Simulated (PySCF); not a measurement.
## `C=CS[SiH2]F`, C$_{2}$H$_{5}$FSSi

Molfile (atoms numbered from 1):
```
C2H5FSSi
     RDKit          3D

 10  9  0  0  0  0  0  0  0  0999 V2000
    1.6214    0.0811   -0.0087 C   0  0  0  0  0  0  0  0  0  0  0  0
    1.0254   -0.9827    0.4978 C   0  0  0  0  0  0  0  0  0  0  0  0
   -0.6994   -1.3185    0.5685 S   0  0  0  0  0  0  0  0  0  0  0  0
   -1.6819    0.4574   -0.1215 Si  0  0  0  0  0  4  0  0  0  0  0  0
   -1.2888    0.7660   -1.6499 F   0  0  0  0  0  0  0  0  0  0  0  0
    1.0832    0.8965   -0.4601 H   0  0  0  0  0  0  0  0  0  0  0  0
    2.6947    0.1626    0.0068 H   0  0  0  0  0  0  0  0  0  0  0  0
    1.5803   -1.8000    0.9323 H   0  0  0  0  0  0  0  0  0  0  0  0
   -1.2414    1.6235    0.6156 H   0  0  0  0  0  0  0  0  0  0  0  0
   -3.0845    0.1187   -0.1091 H   0  0  0  0  0  0  0  0  0  0  0  0
  1  2  2  0
  2  3  1  0
  3  4  1  0
  4  5  1  0
  1  6  1  0
  1  7  1  0
  2  8  1  0
  4  9  1  0
  4 10  1  0
M  END
```

Theory: PySCF 2.14.0, quadratic response CAM-B3LYP/aug-cc-pVDZ first hyperpolarisability, Taylor convention, gas phase. Geometry: GFN2-xTB.

Question: Give β for the processes computed.

Answer: In 10⁻³⁰ esu, Taylor convention; the vector part is βᵢ = ⅓ Σⱼ (βᵢⱼⱼ + βⱼᵢⱼ + βⱼⱼᵢ); β∥ is 3/5 of the vector part along the dipole, the dipole points from − to +:
```csv
process,λ (nm),β vector norm,β∥,β HRS,depolarisation ratio
"static β(0;0,0)",∞,0.92,-0.44,0.53,2.61
"second harmonic β(−2ω;ω,ω)",1064,1.07,-0.52,0.64,2.47
"Pockels β(−ω;ω,0)",1064,0.96,-0.46,–,–
```

Question: Which lowest excitations, dipole and polarisabilities go with it?

Answer: S1 5.46 eV (f = 0.091); S2 5.83 eV (f = 0.069); S3 6.12 eV (f = 0.003); dipole 1.27 D; isotropic α 71.3 au static, 72.1 au at 1064 nm, 74.7 au at 532 nm.

The PySCF run behind this (10 atoms in its input) needed 21 s of wall time on one thread of Arm Neoverse V2, with a peak memory of 0.61 GiB. The host was shared, so the time is rough.
